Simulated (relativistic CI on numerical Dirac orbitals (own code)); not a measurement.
Computed by Dirac-Coulomb-Breit CI, KLI orbitals optimised for each configuration, a model potential for QED, unscaled Slater integrals (own radial code, finite nucleus).

Configurations in the expansion (outside the closed core [Kr] 4d10 4f14): 5s2.5p6.5d10, 5s2.5p6.5d9.5f, 5s2.5p6.5d9.6s, 5s2.5p6.5d9.5g, 5s2.5p5.5d10.5f, 5s2.5p6.5d9.6p, 5s2.5p6.5d9.6d, 5s2.5p5.5d10.5g, 5s.5p6.5d10.5f, 5s2.5p5.5d10.6s, 5s2.5p6.5d9.7s, 5s2.5p6.5d9.6f, 5s2.5p6.5d9.7p, 5s2.5p5.5d10.6p, 5s.5p6.5d10.5g, 5s2.5p6.5d9.7d, 5s2.5p6.5d9.6g, 5s2.5p6.5d9.8s. Double excitations out of closed p, d and f shells are left out; levels of such configurations are missing from the list, as are those of other unlisted configurations, and high levels can miss mixing partners.

At this charge energies of transitions that change n are usually good to better than 1 %, and those within a shell (Δn = 0) to a few per cent.

Outline of the computed level scheme of Es XXII. Lowest level of each configuration: 5s2.5p6.5d10 1S_0 at 0.000 eV; 5s2.5p6.5d9.6s 3D_3 at 128.578 eV; 5s2.5p6.5d9.5f 3P°_0 at 136.424 eV; 5s2.5p6.5d9.6p 3P°_2 at 162.215 eV; 5s2.5p6.5d9.6d 3S_1 at 244.061 eV.

Some strong electric-dipole decays among the lowest 45 levels: 5s2.5p6.5d9.5f 1P°_1 → 5s2.5p6.5d10 1S_0 (6.6e+12 s⁻¹); 5s2.5p6.5d9.6p 1P°_1 → 5s2.5p6.5d10 1S_0 (1.5e+12 s⁻¹); 5s2.5p6.5d9.6d 3G_4 → 5s2.5p6.5d9.6p 3F°_3 (2.1e+11 s⁻¹); 5s2.5p6.5d9.6d 3D_2 → 5s2.5p6.5d9.6p 3P°_2 (1.8e+11 s⁻¹); 5s2.5p6.5d9.6d 3F_3 → 5s2.5p6.5d9.6p 3F°_3 (1.2e+11 s⁻¹); 5s2.5p6.5d9.6d 3G_5 → 5s2.5p6.5d9.5f 3H°_6 (1.2e+11 s⁻¹); 5s2.5p6.5d9.5f 3D°_1 → 5s2.5p6.5d10 1S_0 (1.2e+11 s⁻¹); 5s2.5p6.5d9.6d 3G_4 → 5s2.5p6.5d9.5f 3H°_5 (1.1e+11 s⁻¹).

LS names give the leading component of a level, which can be under half, so a name can repeat, a term be missing and a line seem to break the LS rules.

Cost: the run behind this took 2.2 s of wall time on one thread of Arm Neoverse V1. The host was shared with other jobs, which can slow a run.
